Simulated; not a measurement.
Ionisation ladder of xenon, from Xe I to Xe XXII. Each ion is in the ground configuration listed by NIST, and IE = E(next ion) - E(this ion). Method: scalar-relativistic Kohn-Sham, BLYP, spin-polarised, spherical densities, finite nucleus; open shells are filled with parallel spins first (spin-orbit coupling, left out, can overturn this in heavy ions); Fermi nuclear charge, rms radius 4.7859 fm; computed with a radial shooting solver on a logarithmic mesh with Libxc functionals.

species       configuration  IE, Delta-SCF (eV)  -e(HOMO) (eV)     HOMO  IE, NIST (eV)       kind  error (eV)
Xe I                   [Xe]              12.192          8.053       5p         12.130       exp.      +0.063
Xe II     [Kr] 4d10 5s2 5p5              21.008         16.483  5p down         20.975  semi-emp.      +0.033
Xe III    [Kr] 4d10 5s2 5p4              30.481         25.652  5p down          31.05  semi-emp.      -0.569
Xe IV     [Kr] 4d10 5s2 5p3              43.084         37.738    5p up           42.2       exp.      +0.884
Xe V      [Kr] 4d10 5s2 5p2              54.078         48.531    5p up           54.1  semi-emp.      -0.022
Xe VI     [Kr] 4d10 5s2 5p1              65.384         59.711    5p up          66.70       exp.      -1.319
Xe VII        [Kr] 4d10 5s2              92.760         86.316       5s           91.6  semi-emp.      +1.160
Xe VIII       [Kr] 4d10 5s1              107.36         100.64    5s up         105.98       exp.        +1.4
Xe IX             [Kr] 4d10              179.60         167.60       4d          179.8       exp.        -0.2
Xe X               [Kr] 4d9              204.16         191.81  4d down            202     theory        +2.2
Xe XI              [Kr] 4d8              229.42         216.74  4d down          229.0  semi-emp.        +0.4
Xe XII             [Kr] 4d7              255.33         242.34  4d down            255     theory        +0.3
Xe XIII            [Kr] 4d6              281.84         268.56  4d down            281     theory        +0.8
Xe XIV             [Kr] 4d5              316.48         302.49    4d up            314     theory        +2.5
Xe XV              [Kr] 4d4              345.03         330.75    4d up            343     theory        +2.0
Xe XVI             [Kr] 4d3              374.15         359.59    4d up            374     theory        +0.1
Xe XVII            [Kr] 4d2              403.79         388.99    4d up            404     theory        -0.2
Xe XVIII           [Kr] 4d1              433.89         418.88    4d up            434     theory        -0.1
Xe XIX                 [Kr]              555.70         540.08       4p            549     theory        +6.7
Xe XX     [Ar] 3d10 4s2 4p5              587.40         571.75  4p down            582     theory        +5.4
Xe XXI    [Ar] 3d10 4s2 4p4              619.08         603.46  4p down            616     theory        +3.1
Xe XXII   [Ar] 3d10 4s2 4p3              660.28         643.83    4p up            650     theory       +10.3

Reference values: NIST Atomic Spectra Database (exp. = measured, semi-emp. = semi-empirical, theory = theoretical value adopted there). Errors are taken from the NIST values before rounding. The ionisation energy per charge of the ion left behind rises most, in proportion, at Xe IX ([Kr] 4d10), from 13.420 to 19.955 eV. Against the entries that are not theoretical the mean signed error is +0.2 % and the largest +2.1 %. Open shells are spherical and high-spin; term and fine-structure splittings are not resolved. Spin-orbit splitting is averaged out at the scalar-relativistic level.

Run times: 23 timed runs behind this needed 0.15 to 0.24 s of wall time each (median 0.18 s), on one thread (processor not recorded).
